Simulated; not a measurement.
The numbers below are computed, except where a source is named.
Ga III, configuration [Ar] 3d10 4d1 (not the ground configuration).

Level of theory: Dirac Kohn-Sham, PBEsol, spin-unpolarised, spherical densities, point nucleus; open shells fill j = l - 1/2 first (a radial shooting solver on a logarithmic mesh with Libxc functionals).

Energy parts (eV):
total: -52814.083
kinetic: 53858.331
electron-nucleus: -126763.887
Hartree: 22089.446
exchange-correlation: -1997.973

Orbitals (lengths in bohr, moments of r in powers of bohr; <r^-3> diverges for s and p1/2; r(90%) holds 90 % of the orbital's charge):
orbital,occ.,eigenvalue (eV),<r>,r(90%),<r^2>,<r^-3>
1s1/2,2,-10244.23,0.04863,0.0869,0.003182,-
2s1/2,2,-1285.975,0.2177,0.337,0.05599,-
2p1/2,2,-1141.673,0.1884,0.309,0.04360,-
2p3/2,4,-1114.047,0.1919,0.313,0.04511,859.9
3s1/2,2,-173.2776,0.6525,0.978,0.4917,-
3p1/2,2,-126.6407,0.6721,1.04,0.5327,-
3p3/2,4,-123.0182,0.6828,1.05,0.5498,113.6
3d3/2,4,-44.7084,0.7865,1.34,0.7944,12.12
3d5/2,6,-44.2385,0.7918,1.35,0.8054,11.79
4s1/2,0,-29.1353,2.021,3.00,4.656,-
4p1/2,0,-20.5385,2.424,3.64,6.740,-
4p3/2,0,-20.2699,2.455,3.69,6.910,8.497
4d3/2,1,-10.3305,3.821,5.66,16.60,0.5355
4d5/2,0,-10.3101,3.829,5.67,16.67,0.5284

The highest occupied level is 4d3/2 at -10.331 eV. The configuration is held as typed, so some empty levels lie below it. Summed over all electrons, <r^2> = 29.25 bohr^2, which gives a Langevin (diamagnetic) susceptibility term of -23.2 x 10^-6 cm^3/mol.

The run behind this needed 0.11 s on one thread (processor not recorded).
